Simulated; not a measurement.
Reactions of `C[O][W](=[S])(=[S])[Cl]`.

Program: an electronic-structure code. Geometries: PBE0-D4/def2-TZVP. ΔE: electronic, gas phase. CBS: MP2 limit from def2 TZ/QZ plus the TZ coupled-cluster correction, frozen cores. This one scheme is used for every species. DFT in def2-TZVPP. Triplets are unrestricted, without spin–orbit coupling. Elements past krypton have def2 core potentials. For Mo, W outer-core shells are correlated without core-valence functions, which leaves a few kJ/mol of doubt a bond. Each species was taken in one conformer, which may not be the lowest.

```tsv
reaction	CCSD(T)/CBS(def2) (kcal/mol)
`C[O][W](=[S])(=[S])[Cl]` → `[CH2]` (triplet) + `[OH][W](=[S])(=[S])[Cl]`	?
`C[O][W](=[S])(=[S])[Cl]` + H₂O → `[OH][W](=[S])(=[S])[Cl]` + CH₃OH	5.2
`C[O][W](=[S])(=[S])[Cl]` + NH₃ → `[NH2][W](=[S])(=[S])[Cl]` + CH₃OH	7.0
`C[O][W](=[S])(=[S])[Cl]` + `[OH][Mo](=[S])(=[S])[Cl]` → `C[O][Mo](=[S])(=[S])[Cl]` + `[OH][W](=[S])(=[S])[Cl]`	?
`C[O][W](=[S])(=[S])[Cl]` + H–F → `C[O][W]([F])(=[S])=[S]` + HCl	3.9
`C[O][W](=[S])(=[S])[Cl]` + `CNC` → `C[O][W](=[S])(=[S])[N](C)C` + HCl	?
`C[O][W](=[S])(=[S])[Cl]` + NH₃ → `C[O][W]([NH2])(=[S])=[S]` + HCl	12.5
`C[O][W](=[S])(=[S])[Cl]` + `CNBO` → `CN(C)BO` + `[OH][W](=[S])(=[S])[Cl]`	-4.3
`C[O][W](=[S])(=[S])[Cl]` + HCl → `[S]=[W](=[S])([Cl])[Cl]` + CH₃OH	-1.7
`C[O][W](=[S])(=[S])[Cl]` + CH₄ → `[CH3][W](=[S])(=[S])[Cl]` + CH₃OH	29.6
```

Question: Fill in the missing values. (An estimate is asked.)

Answer: the program gave: `C[O][W](=[S])(=[S])[Cl]` → `[CH2]` (triplet) + `[OH][W](=[S])(=[S])[Cl]`: +94.8 kcal/mol; `C[O][W](=[S])(=[S])[Cl]` + `[OH][Mo](=[S])(=[S])[Cl]` → `C[O][Mo](=[S])(=[S])[Cl]` + `[OH][W](=[S])(=[S])[Cl]`: -0.5 kcal/mol; `C[O][W](=[S])(=[S])[Cl]` + `CNC` → `C[O][W](=[S])(=[S])[N](C)C` + HCl: +6.6 kcal/mol.

Largest T1 diagnostic: 0.024, for `[OH][Mo](=[S])(=[S])[Cl]`.

Wall times of runs on species here (2 to 17 atoms): PBE0-D4/def2-TZVPP single point (20 runs), 0.15 to 8 s each on 2 to 8 threads, plus one NVIDIA H100 GPU for one of the runs; PBE0-D4/def2-TZVP vibrational analysis (19 runs), 0.8 s to 3.8 min each on 2 to 8 threads. They ran on various AMD EPYC, Arm Neoverse and Intel Xeon processors (where recorded). Some hosts and some GPUs were shared, and the program was a development build.
